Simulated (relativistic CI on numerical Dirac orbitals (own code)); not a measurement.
Computed by Dirac-Coulomb-Breit CI, separate exchange-only KLI orbitals for each configuration, model QED (radiative potential, 1s self-energy scaled to tabulated hydrogen-like ionisation energies), unscaled Slater integrals (own radial code, finite nucleus).

Configurations in the expansion (outside the closed core [Ar] 3d10): 4s2.4p4, 4s.4p5, 4s2.4p3.4d, 4p6, 4s2.4p3.4f, 4s.4p4.4d, 4s.4p4.4f, 4s2.4p2.4d.4f, 4p5.4d, 4s.4p3.4d2, 4p5.4f, 4s.4p3.4f2, 4p4.4d.4f, 4s2.4p3.5s, 4s2.4p2.4f.5s, 4s2.4p3.5p, 4p5.5s, 4s.4p3.4d.5s, 4s2.4p3.5d, 4s.4p4.5s, 4s2.4p3.5f, 4s.4p4.5p, 4s2.4p3.5g, 4p4.4f.5s, 4s.4p4.5d, 4s.4p4.5f, 4s2.4p3.6s, 4s2.4p2.4d2, 4s2.4p.4d3, 4s2.4p.4d2.4f, 4s.4p2.4d3, 4s.4p2.4d2.4f, 4s2.4p.4d2.5s, 4s2.4p2.4f2, 4s2.4p.4d.4f2, 4s2.4p.4f3, 4s.4p2.4d.4f2, 4s.4p2.4f3, 4s2.4p.4f2.5s, 4s2.4p2.5s2, 4s2.4p.4d.5s2, 4s2.4p.4f.5s2, 4s.4p2.4d.5s2, 4s.4p2.4f.5s2. Double excitations out of closed p, d and f shells are left out; levels of such configurations are missing from the list, as are those of other unlisted configurations, and high levels can miss mixing partners. These lack a partner that the ground configuration has and come out too high: 4s2.4p3.5p, 4s2.4p3.5d, 4s.4p4.5s, 4s2.4p3.5f, 4s.4p4.5p.

At this charge energies of transitions that change n are usually good to better than 1 %, and those within a shell (Δn = 0) to a few per cent.

Outline of the computed level scheme of Pa LVIII. Lowest level of each configuration: 4s2.4p4 3P_2 at 0.000 eV; 4s2.4p3.4d 3D°_2 at 215.170 eV; 4s.4p5 3P°_2 at 436.464 eV; 4s2.4p2.4d2 3F_2 at 437.198 eV; 4s2.4p3.4f 3G_3 at 528.656 eV.

Some strong electric-dipole decays among the lowest 45 levels: 4s2.4p3.4d 3S°_1 → 4s2.4p4 3P_2 (8.8e+12 s⁻¹); 4s2.4p3.4d 3P°_2 → 4s2.4p4 3P_2 (7.6e+12 s⁻¹); 4s2.4p3.4d 3D°_1 → 4s2.4p4 1S_0 (7.5e+12 s⁻¹); 4s2.4p3.4d 3D°_3 → 4s2.4p4 3P_2 (6.5e+12 s⁻¹); 4s.4p5 1P°_1 → 4s2.4p4 3P_2 (2.1e+12 s⁻¹); 4s.4p5 3P°_2 → 4s2.4p4 3P_2 (1.7e+12 s⁻¹); 4s2.4p3.4d 3D°_3 → 4s2.4p4 3P_2 (1.3e+12 s⁻¹); 4s.4p5 1P°_1 → 4s2.4p4 1S_0 (9.8e+11 s⁻¹).

LS names give the leading component of a level, which can be under half, so a name can repeat, a term be missing and a line seem to break the LS rules.

The run behind this took 17 s of wall time on one thread of Intel Xeon 6975P-C (Granite Rapids). The host was shared with other jobs, which can slow a run.
